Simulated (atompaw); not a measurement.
Ra (Z = 88): PAW (atompaw) pseudisation with LDA (PW92), scalar-relativistic reference atom.

- Element: radium
- Generator: atompaw 4.2.0.5
- Type: PAW
- Functional: LDA (PW92)
- Relativity: scalar-relativistic
- Frozen core: [Xe] 4f14 5d10
- Valence charge: 10
- Reference configuration: 6s2 6p6 6d0 7s2 7p0
- Partial waves: 6s (bound): rc 2.10 bohr; 7s (bound): rc 2.80 bohr; 6p (bound): rc 2.80 bohr; 7p (bound, empty): rc 3.00 bohr; 6d (bound, empty): rc 3.00 bohr; 6d channel at 0.4 Ry: rc 3.00 bohr
- Local potential: troulliermartins scheme with l = 3 at 0 Ry, radius 2.55 bohr
- Core correction: smooth core density matched at 2.30 bohr
- Augmentation charge: besselshape compensation charge, radius 2.35 bohr; PAW radius 3.00 bohr; waves and projectors: custom polynom gramschmidtortho

Q: Does this generation succeed?

A: No. atompaw 4.2.0.5 stopped with "atompaw: The overlap operator has at least one negative eigenvalue!": the overlap operator built from these waves and projectors is not positive definite.

The atompaw run behind this lasted 9.7 s of wall time on one thread (processor not recorded).
